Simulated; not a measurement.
A set of 12 reactions (isomerisation), with CCSD(T)/CBS values in kJ/mol:

```
                                      reaction      ΔE
    `[SiH3]/N=C\N[SiH3]` → `C=N[SiH](N)[SiH3]`    -8.8
`C#C[SiH](N)[GaH2]` → `C#[C][Ga]([NH2])[SiH3]`   -28.6
               `CNC(=N)[SiH3]` → `C=NCN[SiH3]`    -3.9
                           `CCB(C)N` → `CBCNC`   239.3
                 `CC(F)(F)OCF` → `COC(F)(F)CF`    43.2
                     `OC[SiH2]P` → `CO[SiH2]P`  -105.7
     `C1O[SiH2][SiH2]S1` → `SC1O[SiH2][SiH2]1`   139.4
                      `C1CSCO1` → `C/C(S)=C/O`    10.6
                `C=C(C)C(C)(C)C` → `C1CCCCCC1`   -43.3
                   `CCCC(O)CC` → `CC(C)CC(C)O`    -6.9
              `C[SiH2]B(N)Cl` → `C[SiH](N)BCl`    94.2
             `O=C=NC[SiH3]` → `O=C/N=C\[SiH3]`    78.9
```

Calculated with an electronic-structure code (gas phase, PBE0-D4/def2-TZVP geometries, no zero-point term in ΔE). CCSD(T)/CBS is the MP2 limit (def2-TZVPP, def2-QZVPP) plus CCSD(T) − MP2 in def2-TZVPP, frozen cores. Double bonds are as drawn, so ΔE can hold a change between cis and trans. DFT in def2-TZVPP. B3LYP here is the variant with VWN-RPA as its local correlation; programs differ in this. For Ga outer-core shells are correlated without core-valence functions, which leaves a few kJ/mol of doubt a bond. Scalar relativity is left out up to krypton. Each species was taken in one conformer, which may not be the lowest.

**Question.** Give the mean, mean absolute and largest difference (level minus CCSD(T)/CBS, kJ/mol) for: PBE0-D4, ωB97X-V, B2PLYP, PBE, r2SCAN, PBE0, B3LYP, HF/def2-TZVPP, CCSD/def2-TZVPP, HF/def2-QZVPP, MP2/def2-QZVPP, SCS-MP2/def2-QZVPP, HF/CBS(def2), MP2/CBS(def2). (Estimate.)

**Answer.** The program gave:
```tsv
level	mean	mean absolute	largest
PBE0-D4	4.7	8.3	-18.1
ωB97X-V	1.6	6.0	-16.1
B2PLYP	2.5	4.3	14.0
PBE	4.8	8.5	21.2
r2SCAN	5.4	6.5	17.2
PBE0	4.5	8.2	-18.7
B3LYP	2.5	6.0	12.2
HF/def2-TZVPP	-0.8	8.5	-20.2
CCSD/def2-TZVPP	-1.0	1.9	-6.5
HF/def2-QZVPP	-1.0	8.7	-21.5
MP2/def2-QZVPP	2.9	4.1	19.6
SCS-MP2/def2-QZVPP	0.8	3.1	12.0
HF/CBS(def2)	-1.0	8.7	-21.7
MP2/CBS(def2)	3.0	4.1	19.5
```

The largest T1 diagnostic in the set is 0.017, for `O=C/N=C\[SiH3]` (customary mark 0.02).

CCSD(T)/CBS is a level of theory with its own doubt, and the functionals carry their triple-zeta basis error, so these figures describe this set and don't rank the functionals.

Wall times of runs on species here (10 to 21 atoms): PBE0-D4/def2-TZVPP single point (24 runs), 1.4 to 12 s each on 2 to 4 threads, plus one NVIDIA H100 GPU for 4 of the runs; MP2/def2-QZVPP single point (24 runs), 4.7 to 58 s each on 2 to 4 threads, plus one NVIDIA H100 GPU for 5 of the runs; PBE0-D4/def2-TZVP relaxation (24 runs), 10 to 68 s each on 2 to 4 threads, plus one NVIDIA H100 GPU for 5 of the runs; PBE0-D4/def2-TZVP vibrational analysis (15 runs), 51 s to 4.7 min each on 2 to 4 threads, plus one NVIDIA H100 GPU for one of the runs. They ran on various AMD EPYC, Arm Neoverse and Intel Xeon processors (where recorded). Some hosts and some GPUs were shared, and the program was a development build.
